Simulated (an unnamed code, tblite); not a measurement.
Removing and adding an electron: Nb(NMe)(NMe2)3 (C₇H₂₁N₄Nb). Charge 0, multiplicity 1. Geometry: PBE-D4/def2-SVP. The unnamed code, gas phase; energy differences of separate SCF runs; the oxidised species was run as a doublet alone; the reduced species was run as a doublet alone.

```xyz
33

Nb   -0.126    0.205    0.132
N    -0.939    1.530    0.988
C    -1.590    2.591    1.675
H    -2.329    2.212    2.420
H    -0.866    3.233    2.231
H    -2.146    3.259    0.975
N    -0.557    0.400   -1.832
C    -1.531    1.273   -2.454
C     0.231   -0.338   -2.797
H    -1.048    2.019   -3.134
H    -2.100    1.831   -1.686
H    -2.264    0.701   -3.075
H     0.995   -0.975   -2.298
H    -0.396   -1.016   -3.428
H     0.788    0.337   -3.494
N    -0.846   -1.528    0.878
C    -1.673   -1.725    2.051
C    -0.610   -2.757    0.147
H    -2.671   -2.158    1.790
H    -1.844   -0.763    2.571
H    -1.200   -2.429    2.779
H    -0.003   -2.576   -0.768
H    -0.061   -3.516    0.758
H    -1.562   -3.235   -0.194
N     1.856    0.390    0.476
C     2.561    1.501    1.080
C     2.725   -0.731    0.179
H     3.067    1.206    2.034
H     1.862    2.329    1.307
H     3.359    1.903    0.406
H     2.156   -1.584   -0.251
H     3.523   -0.466   -0.559
H     3.239   -1.120    1.093
```

In the def2 sets Nb takes a core potential; there is no spin–orbit coupling. The xTB rows come from tblite. Single mean-field runs in def2-TZVP are fitted with def2-universal-jkfit.

```csv
level,−HOMO (eV),vertical IE (eV),−LUMO (eV),vertical EA (eV),HOMO–LUMO gap (eV),IE − EA (eV),remarks
GFN1-xTB,9.17,11.45,7.37,5.11,1.80,6.34,–
GFN2-xTB,8.78,11.12,6.08,3.63,2.71,7.49,–
PBE-D4/def2-TZVP,4.39,6.55,0.82,-0.93,3.57,7.48,HOMO above zero (-1 doublet)
PBE0-D4/def2-TZVP,5.56,6.89,0.03,-1.15,5.53,8.05,HOMO above zero (-1 doublet)
r2SCAN0-D4/def2-TZVP,5.72,6.90,-0.06,-1.20,5.78,8.10,"HOMO above zero (-1 doublet), spin-contaminated (⟨S²⟩ 0.84) (+1 doublet)"
```

Relaxing the reduced species (PBE-D4/def2-SVP) changes its energy by -0.60 eV at PBE-D4/def2-TZVP, so the adiabatic electron affinity to this nearest minimum is -0.33 eV. At PBE0-D4/def2-TZVP it is -0.26 eV. The highest occupied level of the relaxed charge -1 doublet lies above zero (up to 1.60 eV). By energy differences, losing it releases 0.33 eV (each at its own geometry, to the charge 0 singlet, at PBE-D4/def2-TZVP).     A HOMO above zero means that the electron is unbound at that level or that self-interaction error raises the level; the energy of removing that electron tells which. Raw xTB energy differences between charge states are shifted by several eV; the methods need an empirical correction for them. Sets without diffuse functions give affinities that are too small. A negative affinity means that the extra electron isn't bound; its size then hangs on the basis.

Wall time of the runs with 33 atoms in the input: PBE-D4/def2-TZVP single point in the unnamed code (4 runs), 3.4 to 6 s each on one NVIDIA H100 GPU, with 2 threads; r2SCAN0-D4/def2-TZVP single point in the unnamed code (3 runs), 3.4 to 17 s each on one NVIDIA H100 GPU, with 2 threads; PBE0-D4/def2-TZVP single point in the unnamed code (3 runs), 3.7 to 11 s each on one NVIDIA H100 GPU, with 2 threads. They ran on 2 threads of AMD EPYC 7R13, plus one NVIDIA H100 GPU. The times give a sense of scale, and aren't a controlled comparison. The hosts and some GPUs were shared with other jobs. The unnamed code was a development build.
